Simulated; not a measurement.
Values are calculated unless marked as measured or tabulated.
Species: Ac. Configuration: [Rn] 6d1 7s2. Code: a radial shooting solver on a logarithmic mesh with Libxc functionals. Model: Dirac Kohn-Sham, LDA (Slater exchange, Perdew-Wang correlation), spin-unpolarised, spherical densities, finite nucleus; open shells fill j = l - 1/2 first; Fermi nuclear charge, rms radius 5.6697 fm.

Unscreened Slater integrals over Kohn-Sham orbitals (hartree). Large and small components are both included. Empty in this configuration: 6d5/2.

integral            value
F0(6d3/2,6d3/2)   0.26400
F2(6d3/2,6d3/2)   0.13451
F0(6d3/2,7s1/2)   0.22816
G2(6d3/2,7s1/2)  0.090683
F0(6d3/2,6p3/2)   0.31902
F2(6d3/2,6p3/2)   0.14317
G1(6d3/2,6p3/2)   0.15467
G3(6d3/2,6p3/2)  0.095688
F0(6d3/2,6p1/2)   0.32728
G1(6d3/2,6p1/2)   0.12040
F0(6d3/2,6d5/2)   0.25626
F2(6d3/2,6d5/2)   0.13003
G2(6d3/2,6d5/2)   0.12977
G4(6d3/2,6d5/2)  0.084476
F0(7s1/2,7s1/2)   0.20842
F0(7s1/2,6p3/2)   0.25558
G1(7s1/2,6p3/2)  0.028770
F0(7s1/2,6p1/2)   0.25933
G1(7s1/2,6p1/2)  0.017541
F0(7s1/2,6d5/2)   0.22362
G2(7s1/2,6d5/2)  0.094664
F0(6p3/2,6p3/2)   0.43896
F2(6p3/2,6p3/2)   0.23896
F0(6p3/2,6p1/2)   0.46485
G2(6p3/2,6p1/2)   0.24103
F0(6p3/2,6d5/2)   0.30530
F2(6p3/2,6d5/2)   0.13150
G1(6p3/2,6d5/2)   0.13519
G3(6p3/2,6d5/2)  0.083836
F0(6p1/2,6p1/2)   0.49796
F0(6p1/2,6d5/2)   0.31235
G3(6p1/2,6d5/2)  0.064446
F0(6d5/2,6d5/2)   0.24918
F2(6d5/2,6d5/2)   0.12643
F4(6d5/2,6d5/2)  0.082181

Timing: the run behind this took 0.2 s of wall time on one thread (processor not recorded).
